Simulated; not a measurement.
`[SiH3]C1CO1` + HI → `IC1CO1` + SiH₄ at 700 K and 1 bar (substitution at a C–Si bond).

Calculated with an electronic-structure code (gas phase, PBE0-D4/def2-TZVP geometries, no zero-point term in ΔE). CCSD(T)/CBS adds triple-zeta CCSD(T) − MP2 to the extrapolated MP2 energy (def2 sets, frozen cores). This one scheme is used for every species. def2 core potentials past Kr. For I outer-core shells are correlated without core-valence functions, which leaves a few kJ/mol of doubt a bond.

| species | CCSD(T)/CBS energy (Eh) | H − E (kJ/mol) | S (J/(mol·K)) |
| --- | --- | --- | --- |
| `[SiH3]C1CO1` | -443.90262 | 256.1 | 403.4 |
| HI | -298.03592 | 34.6 | 231.7 |
| `IC1CO1` | -450.46442 | 173.8 | 371.0 |
| SiH₄ | -291.46306 | 115.5 | 252.9 |

H − E and S are ideal-gas, rigid-rotor, harmonic terms from PBE0-D4/def2-TZVP, for one conformer and one mirror image of each species. 1 Eh = 2625.50 kJ/mol, R = 8.31446 J/(mol·K).

**Question.** By hand: ΔE, ΔH, ΔS and ΔG.

**Answer.** ΔE = (-450.46442) + (-291.46306) − (-443.90262) − (-298.03592) = 0.01106 Eh = 29.0 kJ/mol. Δ(H − E) = 173.8 + 115.5 − 256.1 − 34.6 = -1.4, so ΔH = 27.6 kJ/mol. ΔS = 371.0 + 252.9 − 403.4 − 231.7 = -11.2 J/(mol·K). ΔG = 27.6 − 700 × (-11.2)/1000 = 35.4 kJ/mol.

**Question.** By hand: the equilibrium constant, and the temperature at which ΔG would vanish if ΔH and ΔS stayed fixed.

**Answer.** log₁₀ K = −ΔG/(RT ln 10) = -2.6. ΔH and −TΔS have one sign here, so there is no such temperature.

The number of gas molecules stays the same, so ΔS is small and ΔH decides. A doubt of 5 kJ/mol in ΔE shifts log₁₀ K by 0.4 here. Other conformers and mirror images would add mixing entropy, several J/(mol·K) or more a flexible species. These are equilibria of isolated gas molecules and say nothing of rates. Largest T1 diagnostic: 0.012 (customary marks: 0.02 for closed shells, 0.045 for open ones).

ΔS is within the doubt of such terms, so its sign, and with it that verdict, could turn.

Wall-clock times of runs on species here (2 to 10 atoms): PBE0-D4/def2-TZVP relaxation (4 runs), 2 to 31 s each; PBE0-D4/def2-TZVP vibrational analysis (4 runs), 3.6 s to 2.2 min each. They ran on 2 to 4 threads of Arm Neoverse V1 (where recorded). Some hosts were shared with other jobs. The program was a development build.
